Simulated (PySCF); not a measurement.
The vertical singlet excitations below were computed for one of the candidates. Theory: PySCF, TDDFT wB97X-D/def2-SVPD, vertical, gas phase, core orbitals frozen in the response. Geometries: GFN2-xTB, one conformer each.

```json
{"state": "S1", "λ (nm)": "374.3", "f": "0.0047"}
{"state": "S2", "λ (nm)": "276.9", "f": "0.0000"}
{"state": "S3", "λ (nm)": "240.8", "f": "0.074"}
{"state": "S4", "λ (nm)": "220.7", "f": "0.0002"}
{"state": "S5", "λ (nm)": "193.5", "f": "0.0000"}
{"state": "S6", "λ (nm)": "192.7", "f": "0.203"}
{"state": "S7", "λ (nm)": "179.9", "f": "0.0014"}
{"state": "S8", "λ (nm)": "175.6", "f": "0.049"}
```

Task: Which structure fits?
A. `[SiH2]1C(C(C)=CO1)=C`
B. `CC/C=C1\C=CO[SiH2]1`
C. `N(C(=O)[SiH2]N)CC`
D. `[SiH3]Oc1cncnn1`

Result: D. Its S1, at 3.31 eV, is the lowest among the candidates; the nearest of the others has S1 at 4.81 eV. S1 is HOMO→LUMO (99%). Löwdin shares by element: HOMO nitrogen 75%, carbon 7% or more (atoms not listed hold the other 18%); LUMO nitrogen 61%, carbon 22% or more (atoms not listed hold the other 17%). At the same level the other candidates give, for their lowest levels:
- `C=C1[SiH2]OC=C1C`: 255 nm (f 0.280); 227 nm (f 0.002); 205 nm (f 0.000); 201 nm (f 0.003); 180 nm (f 0.001); T1 2.99 eV; HOMO -7.85, LUMO 0.86 eV
- `CCNC(=O)[SiH2]N`: 258 nm (f 0.003); 190 nm (f 0.075); 187 nm (f 0.024); 180 nm (f 0.047); 178 nm (f 0.038); T1 4.24 eV; HOMO -8.70, LUMO 1.46 eV
- `CC/C=C1\C=CO[SiH2]1`: 249 nm (f 0.440); 233 nm (f 0.004); 206 nm (f 0.003); 198 nm (f 0.002); 184 nm (f 0.003); T1 3.00 eV; HOMO -7.75, LUMO 0.99 eV

Shape of the structure used: `[SiH3:1][O:2][c:3]1[cH:4][n:5][cH:6][n:7][n:8]1`: Si1–O2–C3–C4 180°.
Triplets come from the Tamm–Dancoff approximation.

Timing: 4 timed runs behind this (TDDFT wB97X-D/def2-SVPD; inputs of 13 to 18 atoms) took 22 to 98 s of wall time each, on one thread of various AMD EPYC and Arm Neoverse processors. The hosts were shared with other jobs.
